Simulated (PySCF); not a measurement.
# `CC=C=C(F)N(C)C`, C₆H₁₀FN

Cartesian coordinates in Å; atom numbers follow the order of the lines, from 1:
```xyz
18

C     3.023   -0.442   -0.633
C     2.083    0.653   -0.225
C     0.947    0.492    0.412
C    -0.178    0.189    1.031
F    -0.255    0.247    2.370
N    -1.367   -0.219    0.460
C    -1.331   -0.497   -0.951
C    -2.578    0.410    0.939
H     3.162   -0.446   -1.728
H     2.654   -1.428   -0.321
H     4.020   -0.283   -0.190
H     2.398    1.674   -0.493
H    -2.258   -1.013   -1.242
H    -0.478   -1.151   -1.180
H    -1.233    0.419   -1.570
H    -2.527    0.533    2.027
H    -2.750    1.405    0.480
H    -3.441   -0.231    0.707
```

The calculation used TDDFT CAM-B3LYP/aug-cc-pVDZ excited states, vertical, gas phase (PySCF). Geometry: PBE0-D3(BJ)/def2-SVP.

Task: Give the one- and two-photon strengths of the lowest singlets.

Result: δ for parallel linear polarisation; σ at the peak of a Lorentzian of half width 0.1 eV, single beam; Ω is circular over linear.
```csv
state,E (eV),f,photon λ (nm),δ (au),σ (GM),Ω,main
S1,4.32,0.004,573,17.7,0.12,0.57,"HOMO→LUMO+4 0.53, HOMO→LUMO+3 0.12"
S2,5.08,0.052,489,93.7,0.88,1.49,HOMO→LUMO 0.84
S3,5.71,0.030,434,536,6.41,0.54,HOMO→LUMO+1 0.79
S4,5.79,0.009,428,911,11.20,0.54,"HOMO→LUMO+2 0.63, HOMO→LUMO+3 0.18"
S5,5.89,0.007,421,159,2.03,1.05,"HOMO→LUMO+3 0.48, HOMO→LUMO+2 0.16"
S6,6.16,0.113,402,188,2.62,0.41,"HOMO→LUMO+6 0.18, HOMO→LUMO+12 0.14"
```

Among these, the strongest one-photon state is S6, the strongest two-photon state S4, with a dipole change of 2.9 D (relaxed, norm of the difference vector).

Run time: the PySCF run behind this (18 atoms in its input) needed 81 s (wall time) on one thread of Intel Xeon Platinum 8488C. The host was shared with other jobs, which can slow a run.
